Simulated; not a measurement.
Reactions of CH7ClSiSn, SMILES `[SiH3][CH2][SnH2][Cl]`.

Calculated with an electronic-structure code (gas phase, PBE0-D4/def2-TZVP geometries, no zero-point term in ΔE). CCSD(T)/CBS adds triple-zeta CCSD(T) − MP2 to the extrapolated MP2 energy (def2 sets, frozen cores). This one scheme is used for every species. Elements past krypton have def2 core potentials. For Ge, Se, Sn outer-core shells are correlated without core-valence functions, which leaves a few kJ/mol of doubt a bond. Scalar relativity is left out up to krypton. Each species was taken in one conformer, which may not be the lowest.

(1) Order these by ΔE at CCSD(T)/CBS, lowest first. (Best estimate.)
A. `[SiH3][CH2][SnH2][Cl]` + `[OH][GeH3]` → `[OH][SnH2][CH2][SiH3]` + `[Cl][GeH3]`
B. `[SiH3][CH2][SnH2][Cl]` + `CSCF` → `FC[S][SnH2][Cl]` + `CC[SiH3]`
C. `[SiH3][CH2][SnH2][Cl]` + `FCS` → `FC[S][SnH2][Cl]` + `C[SiH3]`
D. `[SiH3][CH2][SnH2][Cl]` + `O=C=N[SiH](F)Cl` → `O=C=[N][SnH2][Cl]` + `F[SiH](Cl)C[SiH3]`
E. `[SiH3][CH2][SnH2][Cl]` + `CSC(O)O` → `CSC(O)[SiH3]` + `O[CH2][SnH2][Cl]`
F. `[SiH3][CH2][SnH2][Cl]` + `[CH3][AlH][S][SiH3]` → `[CH3][SnH2][Cl]` + `[SiH3][CH2][AlH][S][SiH3]`
G. `[SiH3][CH2][SnH2][Cl]` + `NB(F)F` → `FB(F)N[SiH3]` + `[CH3][SnH2][Cl]`
H. `[SiH3][CH2][SnH2][Cl]` + H₂Se → `[Cl][SnH2][SeH]` + `C[SiH3]`

Largest T1 diagnostic: 0.015, for `O=C=[N][SnH2][Cl]`.

Answers

(1) H (-20.3 kcal/mol), C (-15.8 kcal/mol), B (-13.2 kcal/mol), G (-9.5 kcal/mol), F (-1.6 kcal/mol), A (+6.2 kcal/mol), D (+8.2 kcal/mol), E (+23.4 kcal/mol).

Wall times of runs on species here (3 to 14 atoms): PBE0-D4/def2-TZVP relaxation (22 runs), 2.2 to 91 s each; PBE0-D4/def2-TZVP vibrational analysis (14 runs), 4.5 s to 5.4 min each. They ran on 2 to 4 threads of various AMD EPYC, Arm Neoverse and Intel Xeon processors (where recorded). Some hosts were shared with other jobs. The program was a development build.
